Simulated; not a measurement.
Program: an electronic-structure code.

Input:

```yaml
crystal:
  lattice:
    - [7.398, 0.0, 0.0]
    - [-3.699, 6.406856, 0.0]
    - [0.0, 0.0, 13.0]
  atoms:
    - { symbol: C, position: [-0.00803955, -0.01819865, 0.06403545] }
    - { symbol: C, position: [0.21153037, 0.09165665, 0.06382559] }
    - { symbol: C, position: [-0.01000462, 0.31317796, 0.06409863] }
    - { symbol: C, position: [0.21354859, 0.42495929, 0.06403695] }
    - { symbol: C, position: [-0.0100566, 0.64846135, 0.0640777] }
    - { symbol: C, position: [0.21351314, 0.7601868, 0.06385465] }
    - { symbol: C, position: [0.32326829, -0.02016089, 0.06364824] }
    - { symbol: C, position: [0.54689242, 0.09164942, 0.06364031] }
    - { symbol: C, position: [0.32332805, 0.31518313, 0.06390409] }
    - { symbol: C, position: [0.54682933, 0.42693552, 0.06390543] }
    - { symbol: C, position: [0.32531433, 0.64843558, 0.06386708] }
    - { symbol: C, position: [0.54483396, 0.75819764, 0.06384579] }
    - { symbol: C, position: [0.65664184, -0.01823908, 0.06381835] }
    - { symbol: C, position: [0.88019969, 0.09359633, 0.06405234] }
    - { symbol: C, position: [0.65862653, 0.31520518, 0.06383771] }
    - { symbol: C, position: [0.87819102, 0.42491628, 0.06405762] }
    - { symbol: C, position: [0.65660475, 0.64647875, 0.06402115] }
    - { symbol: C, position: [0.8801492, 0.75824704, 0.06408995] }
    - { symbol: C, position: [0.43560839, 1.02111702, 0.31371674] }
    - { symbol: O, position: [0.432658, 1.17787757, 0.31363807] }
    - { symbol: O, position: [0.43855537, 0.86436412, 0.31433616] }
basis:
  ecutwfc: 420.0
kpoints:
  mp_grid: { grid: [2, 2, 1] }
hamiltonian:
  xc: pbe
  dispersion: d3bj
scf:
  occupations: { method: fermi_dirac, width: 0.02 }
  lower_state_search: "off"
neb:
  images: 7
  f_tol: 0.03
  initial_path: idpp
  max_iterations: 27
  optimiser: fire
  final_atoms:
    - { symbol: C, position: [0.01494556, 0.00714967, 0.05346576] }
    - { symbol: C, position: [0.23816206, 0.1192187, 0.05362887] }
    - { symbol: C, position: [0.01846461, 0.33900604, 0.07988193] }
    - { symbol: C, position: [0.24315524, 0.45588825, 0.05975207] }
    - { symbol: C, position: [0.01869769, 0.68037303, 0.05952595] }
    - { symbol: C, position: [0.23578001, 0.78618655, 0.05715315] }
    - { symbol: C, position: [0.34815091, 0.00926149, 0.05385292] }
    - { symbol: C, position: [0.57116572, 0.12159583, 0.05771735] }
    - { symbol: C, position: [0.35025051, 0.3424436, 0.05338162] }
    - { symbol: C, position: [0.56995052, 0.45213703, 0.05337258] }
    - { symbol: C, position: [0.3490116, 0.67295884, 0.05740595] }
    - { symbol: C, position: [0.57206097, 0.78532273, 0.05424898] }
    - { symbol: C, position: [0.68440952, 0.00835059, 0.05791503] }
    - { symbol: C, position: [0.9014967, 0.11421957, 0.06007375] }
    - { symbol: C, position: [0.67702392, 0.33868833, 0.05988178] }
    - { symbol: C, position: [0.90180127, 0.45570582, 0.07978955] }
    - { symbol: C, position: [0.68204141, 0.67536458, 0.05378439] }
    - { symbol: C, position: [0.90527186, 0.78747087, 0.053359] }
    - { symbol: C, position: [0.28555864, 0.876431, 0.30195166] }
    - { symbol: O, position: [-0.0395688, 0.39789948, 0.17630893] }
    - { symbol: O, position: [0.40800312, 0.82877093, 0.31431806] }
  order_check: true
```

Command:

```bash
$ dft run input.yaml --threads 1 --pin off --max-ram 3072MiB --backend cpu --events-out ev --progress --plain --runs-dir out
```

What happens?

It did not converge within its limit.

```
[...]
Error: did not converge after 100 iterations: dr2 = 1.10e0 (threshold 1.00e-7), under the density mixer `msr1`, which `scf.mixing.algorithm: auto` chose by the deck's other keys (type `scf.mixing.algorithm: msr1` to keep it); raise `scf.max_iter`, which need not help a stalled SCF, or adjust the mixing (`scf.mixing`) or, under a smearing, its width (`scf.occupations.width`, in either direction: another width is another result); this run sums exchange and correlation on more points than the …
```

Cost: 3 timed runs behind this (inputs of 21 atoms; 1 unconverged or failed) lasted 1.7 to 5 min of wall time each, on one thread of Arm Neoverse V2. The hosts were shared, so the times are rough. The program was a development build.
